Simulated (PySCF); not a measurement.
Two species compared at the same levels of theory.

First species: C₆H₁₂OSi.
SMILES: `C1C=C[C@@H]([SiH2]1)OCC`

Second species: C₆H₁₂OSi.
SMILES: `C=CO[SiH2]C1CCC1`

Levels: CAM-B3LYP/def2-SVPD for HOMO energy, LUMO energy, HOMO–LUMO gap and static isotropic polarisability; TDDFT CAM-B3LYP/def2-SVPD for lowest singlet excitation; TDA CAM-B3LYP/def2-SVPD for lowest triplet excitation (Tamm–Dancoff); ΔSCF CAM-B3LYP/def2-SVPD for vertical ionisation energy. Geometries: PBE0-D3(BJ)/def2-SVP. Each species is one conformer at its optimised geometry, gas phase, non-relativistic unless stated. Electronic properties by PySCF.

Dipoles, sizes and rotational constants follow the conformer. The torsions of the flexible species, by atom-mapped SMILES:
- `[CH2:1]=[CH:2][O:3][SiH2:4][CH:5]1[CH2:6][CH2:7][CH2:8]1`: C1–C2–O3–Si4 -1°, C2–O3–Si4–C5 180°, O3–Si4–C5–C6 164°

The conformers of `CCO[C@H]1C=CC[SiH2]1` aren't listed.

Values for the first species:

- HOMO energy: -8.22 eV
- LUMO energy: 1.24 eV
- HOMO–LUMO gap: 9.46 eV
- Lowest singlet excitation: 6.26 eV
- Lowest triplet excitation (Tamm–Dancoff): 4.32 eV
- Static isotropic polarisability: 101.7 au
- Vertical ionisation energy: 8.84 eV

Q: Estimate the same properties for the second species, and the change in each.

A: 
| property | first | second | second less first |
| --- | --- | --- | --- |
| HOMO energy | -8.22 eV | -8.18 eV | +0.04 eV |
| LUMO energy | 1.24 eV | 1.29 eV | +0.05 eV |
| HOMO–LUMO gap | 9.46 eV | 9.47 eV | +0.01 eV |
| lowest singlet excitation | 6.26 eV | 6.53 eV | +0.27 eV |
| lowest triplet excitation (Tamm–Dancoff) | 4.32 eV | 4.30 eV | -0.02 eV |
| static isotropic polarisability | 101.7 au | 98.9 au | -2.8 au |
| vertical ionisation energy | 8.84 eV | 9.03 eV | +0.19 eV |

On the first: The ΔSCF ionisation energy exceeds −ε(HOMO) by 0.62 eV with CAM-B3LYP. The vertical singlet–triplet gap S1 − T1 is 1.94 eV (TDDFT singlet less Tamm–Dancoff triplet; S1: HOMO→LUMO+1, weight 0.80; T1: HOMO−1→LUMO+1, weight 0.45).

On the second: The ΔSCF ionisation energy exceeds −ε(HOMO) by 0.85 eV with CAM-B3LYP. No computed singlet falls in the visible range (750 to 380 nm, 1.65 to 3.26 eV); S1 lies 3.27 eV above its blue end.

Time and hardware: of two timed runs behind this (TDDFT CAM-B3LYP/def2-SVPD; inputs of 20 atoms), the shorter took 4.1 min of wall time and the longer 9.9 min, on one thread of Arm Neoverse N1 or Intel Xeon at 2.5 GHz. The hosts were shared, so the times are rough.
